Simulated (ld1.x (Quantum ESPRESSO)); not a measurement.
**Before and after: TM potential for At (Z = 85)**

astatine (At), norm-conserving Troullier–Martins (Kleinman–Bylander form), made with ld1.x (Quantum ESPRESSO) 7.5 (LDA (PZ), scalar-relativistic). Core [Xe] 4f14 5d10, reference 6s2 6p5. Waves: 6s (bound): rc 1.35 bohr; 6p (bound): rc 1.70 bohr. Local part: the p channel. Core correction: Bessel-smoothed model core inside 1.20 bohr.

Change: wave 6p (bound): rc 1.70 bohr becomes 6p (bound): rc 1.52 bohr.

Cutoffs: the cutoffs (Ry, on a coarse ladder) from which the occupation-weighted sum of valence levels, in a spherical-Bessel basis at the reference potential, stays within 10 and 1 mRy of its value at 400 Ry; they do not see the model core or the augmentation charge, which bear on the density cutoff. Errors are all-electron minus pseudo energies relative to the spin-unpolarised reference configuration.

**Question.** What does the change do?

**Answer.** The potential gets harder (110 Ry and 200 Ry → 140 Ry and 230 Ry); both files keep a bound ghost (s); of the 9 tests that both files solve, the error grows in 1 and shrinks in 6 by more than 15 % and 0.3 meV (median size 24.6 → 5.7 meV). A smaller radius makes the pseudo-wave follow the all-electron one further in, where it bends more sharply, so more plane waves are needed.

```csv
quantity,base,changed
"cutoff, loose",110 Ry,140 Ry
"cutoff, tight",200 Ry,230 Ry
loose cutoff by channel (10 mRy a level),"s 45 Ry, p 35 Ry","s 45 Ry, p 100 Ry"
bound ghosts,s,s
"error for 6s2 6p4, meV [ΔE 10.69 eV]",-5.7,+5.7
"error for 6s2 6p3, meV [ΔE 29.65 eV]",-28,+33
"error for 6s2 6p2, meV [ΔE 57.61 eV]",-103,+63
"error for 6s1 6p6, meV [ΔE 12.98 eV]",-25,-0.3
"error for 6s2 6p1, meV [ΔE 95.13 eV]",-303,-16
"error for 6s2 6p4.5, meV [ΔE 4.37 eV]",-2.0,+0.4
"error for 6s1 6p5, meV [ΔE 24.33 eV]",-32,+28
"error for 6s2 6p5 (spin-polarised), meV [ΔE -0.11 eV]",-0.7,-0.3
"error for 6s2 6p4 (spin-polarised), meV [ΔE 10.18 eV]",-12,-1.1
```

 A true bound ghost makes a file unfit for plane-wave use even where its test errors are small: the radial tests pick states by their node count and pass the ghost by.

Run times: of two timed runs behind this, the shorter took 2 s of wall time and the longer 2.1 s, on one thread (processor not recorded).
